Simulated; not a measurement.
Born–Oppenheimer molecular dynamics of BH4ISi (7 atoms, charge 0, multiplicity 1). It starts from a relaxed structure.

Method: RKS B3LYP-D4/def2-SVP.

```json
{"ensemble": "NVT, Langevin thermostat", "time step": "0.5 fs", "steps asked": "150", "set temperature": "300 K", "friction": "0.001 /fs", "seed": "58488"}
```

First frame:

```xyz
7
Properties=species:S:1:pos:R:3
Si -0.715 0.508 -0.209
B 0.839 -0.536 0.550
I 2.054 -1.691 -0.768
H -1.677 -0.439 -0.853
H -0.220 1.450 -1.258
H -1.445 1.292 0.832
H 1.165 -0.584 1.706
```

(1) What does the run give?

(2) What happens to the structure?

(3) How do temperature and energy run in time?

Results:

(1) All steps were run.

| Property | Result |
| --- | --- |
| steps done | 150 |
| time covered | 75 fs |
| mean temperature over the second half | 163 K |
| spread of the potential energy over the second half | 5.6 meV per atom |
| mean potential energy of the second half above the start | 14.7 meV per atom |

The mean temperature of the second half is 46 % below the set value. A run of 0.075 ps of so small a system gives no equilibrium averages.

(2) The same pairs are bonded in the first frame and the last. Pairs count as bonded within 1.25 times the sum of covalent radii (0.12 Å more for H–H). Another seed would give other details.

(3) 
| time (fs) | T (K) | potential energy less start (eV) |
| --- | --- | --- |
| 0.0 | 257 | 0.000 |
| 3.5 | 150 | 0.086 |
| 7.0 | 170 | 0.074 |
| 10.5 | 60 | 0.175 |
| 14.0 | 108 | 0.131 |
| 17.5 | 107 | 0.124 |
| 21.0 | 165 | 0.069 |
| 24.5 | 172 | 0.067 |
| 28.0 | 125 | 0.104 |
| 31.5 | 142 | 0.085 |
| 35.0 | 103 | 0.137 |
| 38.5 | 194 | 0.065 |
| 42.0 | 141 | 0.121 |
| 45.5 | 222 | 0.046 |
| 49.0 | 136 | 0.134 |
| 52.5 | 171 | 0.094 |
| 56.0 | 90 | 0.167 |
| 59.5 | 115 | 0.149 |
| 63.0 | 124 | 0.135 |
| 66.5 | 178 | 0.093 |
| 70.0 | 222 | 0.053 |
| 73.5 | 206 | 0.066 |

The run took 5.9 min on 1 thread of Arm Neoverse V1 (shared host), peak memory 0.14 GiB.
